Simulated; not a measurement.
PBE against CCSD(T) for SH3, multiplicity 2. Each level is taken at its own relaxed geometries (where no basis is named, def2-TZVP; correlated levels with the program's default frozen cores; DFT functionals carry a dispersion term only where D3 is named).

The structure compared is the lowest at CCSD(T) among those that both levels reach and that pass the checks made (modes over 15 cm⁻¹, clear bonding, no singlet with degenerate open orbitals and, where defined, T1 under 0.022 for singlets or 0.03 for open shells and <S²> within 0.1 of the pure value). Its geometry at CCSD(T):

```xyz
4

S     -0.3407     0.0000    -0.0626
H      0.9933     0.0000     0.0070
H     -0.3263     1.4700     0.2232
H     -0.3263    -1.4700     0.2232
```
Charge 0, spin multiplicity 2.

At CCSD(T) another end (H2S + H, closest contact H···H 4.06 Å; Cs) lies 8.4 kcal/mol lower; it is left out because it fails a check (a mode under 15 cm⁻¹).

```json
[
 {"quantity": "C2v saddle (T-shaped; mode on H atoms) above the Cs minimum (kcal/mol)", "PBE": "1.0", "MP2": "-", "CCSD(T)": "0.7", "PBE − CCSD(T)": "+0.4"},
 {"quantity": "shortest S–H bond (Å)", "PBE": "1.348", "MP2": "1.330", "CCSD(T)": "1.336", "PBE − CCSD(T)": "+0.012"},
 {"quantity": "longest S–H bond (Å)", "PBE": "1.509", "MP2": "1.481", "CCSD(T)": "1.498", "PBE − CCSD(T)": "+0.012"},
 {"quantity": "highest mode (cm⁻¹)", "PBE": "2646", "MP2": "2814", "CCSD(T)": "2748", "PBE − CCSD(T)": "-102"},
 {"quantity": "harmonic zero-point energy (kcal/mol)", "PBE": "11.49", "MP2": "11.22", "CCSD(T)": "11.06", "PBE − CCSD(T)": "+0.43"}
]
```

A dash: that level gave no like point that passes the checks.

Energy differences are electronic, without zero-point terms. The ab initio and DFT runs are unrestricted. Only some starts were tried; other isomers or loose complexes may lie lower. Modes are matched by rank, not by symmetry. 

CCSD(T) is a level with limits of its own, so these are differences from it and not errors. Differences are taken before rounding.
Like structures have the same bonds, angles within 12° and torsions within 30°; open shells and d-metal species must also agree within 0.045 Å and 12 % in the top mode, and such a diatomic may not be both longer by over 0.015 Å and stiffer by over 3 % at one level, to screen out the grossest mismatches of electronic state.
Bonds are judged by distance (1.2 times the sum of covalent radii, 1.32 for bridging hydrogen, 1.5 where pieces are held stiffly; atoms across a flat four-ring of two O, N, S or halogen bridges, and doubly bridged s-block atoms, are not joined).
